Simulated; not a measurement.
Reactions of H₅NOSSeSi, SMILES `N[Si](O)(S)[SeH]`.

Calculated with an electronic-structure code (gas phase, PBE0-D4/def2-TZVP geometries, no zero-point term in ΔE). CCSD(T)/CBS is the MP2 limit (def2-TZVPP, def2-QZVPP) plus CCSD(T) − MP2 in def2-TZVPP, frozen cores. This one scheme is used for every species, atoms too. Functionals use def2-TZVPP. No spin–orbit coupling; open shells (•) take unrestricted orbitals. Spin–orbit coupling would lower the free atoms: a little for O, S, Si; clearly for Se. Bonds to Ge, Se are less sure, by a few kJ/mol each and by 10 to 20 or more in all where they break to atoms, as the def2 sets lack core-valence functions. Scalar relativity is left out up to krypton. Each species was taken in one conformer, which may not be the lowest.

```
                                                                  reaction  CCSD(T)/CBS(def2) (kJ/mol)
`N[Si](O)(S)[SeH]` + `Cl[CH2][GeH3]` → `N[SiH](O)S` + `Cl[CH2][GeH2][SeH]`                          13
                             `N[Si](O)(S)[SeH]` + H₂ → `N[SiH](O)S` + H₂Se                           ?
     `N[Si](O)(S)[SeH]` + `N=CC[SiH3]` → `[SiH3]C[SeH]` + `N=C[Si](N)(O)S`                           ?
        `N[Si](O)(S)[SeH]` + `[SiH3]C=S` → `S=C[SiH2][SeH]` + `N[SiH](O)S`                           ?
                        `N[Si](O)(S)[SeH]` + PH₃ → `P[SeH]` + `N[SiH](O)S`                          57
          `N[Si](O)(S)[SeH]` + `OP[SiH3]` → `OP[SiH2][SeH]` + `N[SiH](O)S`                           7
                      `N[Si](O)(S)[SeH]` → 5 H• + N• + O• + S• + Se• + Si•                        3428
                    `N[Si](O)(S)[SeH]` + `CSC` → `CSC[SeH]` + `N[SiH](O)S`                         114
                   `N[Si](O)(S)[SeH]` + H₂Se → `[SeH][SeH]` + `N[SiH](O)S`                          74
             `N[Si](O)(S)[SeH]` + `COCC=N` → `N=C[Si](N)(O)S` + `COC[SeH]`                          80
```

Problem. Fill in the missing values. (Best estimate.)

Solution. The program gave: `N[Si](O)(S)[SeH]` + H₂ → `N[SiH](O)S` + H₂Se: +53.7 kJ/mol; `N[Si](O)(S)[SeH]` + `N=CC[SiH3]` → `[SiH3]C[SeH]` + `N=C[Si](N)(O)S`: +88.8 kJ/mol; `N[Si](O)(S)[SeH]` + `[SiH3]C=S` → `S=C[SiH2][SeH]` + `N[SiH](O)S`: +6.9 kJ/mol.

Largest T1 diagnostic: 0.015, for `[SiH3]C=S`.

Wall times of runs on species here (2 to 12 atoms): PBE0-D4/def2-TZVPP single point (20 runs), 0.05 to 4.4 s each on 2 to 4 threads, plus one NVIDIA H100 GPU for one of the runs; MP2/def2-QZVPP single point (17 runs), 4.8 to 28 s each on 2 to 4 threads, plus one NVIDIA H100 GPU for one of the runs; PBE0-D4/def2-TZVP relaxation (20 runs), 0.15 s to 2.7 min each on 2 to 4 threads, plus one NVIDIA H100 GPU for one of the runs; CCSD(T)/def2-TZVPP single point (20 runs), 0.1 s to 5.6 min each on 2 to 4 threads, plus one NVIDIA H100 GPU for one of the runs. They ran on various AMD EPYC, Arm Neoverse and Intel Xeon processors (where recorded). Some hosts and some GPUs were shared, and the program was a development build.
